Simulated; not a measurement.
Reaction (ligand exchange at the Si–C bond): `B[SiH2]CB[SiH3]` + NH₃ → `B[SiH2]N` + `CB[SiH3]`

Isolated molecules relaxed with PBE0-D4/def2-TZVP; ΔE leaves out vibrations. CCSD(T)/CBS is the MP2 limit (def2-TZVPP, def2-QZVPP) plus CCSD(T) − MP2 in def2-TZVPP, frozen cores. This one scheme is used for every species. Functionals use def2-TZVPP. B3LYP here is the variant with VWN-RPA as its local correlation; programs differ in this. One conformer a species, not always the lowest. Close contacts that the SMILES don't draw, and that count in the energies: H···B 1.28 Å in `B[SiH2]CB[SiH3]`.

```json
{"level": "PBE-D4", "ΔE (kcal/mol)": "16.4"}
{"level": "r2SCAN-D4", "ΔE (kcal/mol)": "11.0"}
{"level": "ωB97X-V", "ΔE (kcal/mol)": "3.5"}
{"level": "B2PLYP", "ΔE (kcal/mol)": "0.4"}
{"level": "PBE0", "ΔE (kcal/mol)": "10.3"}
{"level": "B3LYP", "ΔE (kcal/mol)": "-2.8"}
{"level": "HF/def2-TZVPP", "ΔE (kcal/mol)": "-24.6"}
{"level": "MP2/def2-QZVPP", "ΔE (kcal/mol)": "8.6"}
```

(1) What does CCSD(T)/CBS give? (Best estimate.)

Largest T1 diagnostic among the species: 0.014.

## Answers

(1) Computed: +5.4 kcal/mol. The listed levels differ from it by 11.0, 5.6, -1.9, -5.0, 4.9, -8.2, -30.0, 3.2 kcal/mol.

In def2-TZVPP, CCSD(T) changes the Hartree–Fock value by +29.2 kcal/mol (the triples alone add +4.7 kcal/mol) and MP2 changes it by +32.8 kcal/mol. From PBE to PBE0 (25 % exact exchange), in def2-TZVPP and without D4, ΔE moves by −3.2 kcal/mol. The D4 term adds +4.8 kcal/mol with B3LYP and +2.5 kcal/mol with PBE0; it sums over pairs of atoms, weighted by their polarisabilities, and B3LYP, whose exchange is more repulsive, gets the larger term.

CCSD(T)/CBS has its own doubt, a few kJ/mol and more with outer-core shells, so smaller differences from it don't rank the levels.

Wall-clock times of runs on species here (4 to 15 atoms): PBE-D4/def2-TZVPP single point (4 runs), 1.1 to 2.7 s each on 2 to 4 threads; wB97X-V/def2-TZVPP single point (4 runs), 1.9 to 9 s each on 2 to 4 threads; PBE0-D4/def2-TZVP relaxation (4 runs), 2.4 to 28 s each on 2 to 4 threads; PBE0-D4/def2-TZVP vibrational analysis (3 runs), 7.5 s to 1.8 min each on 2 threads. They ran on various AMD EPYC, Arm Neoverse and Intel Xeon processors (where recorded). Some hosts were shared, and the program was a development build.
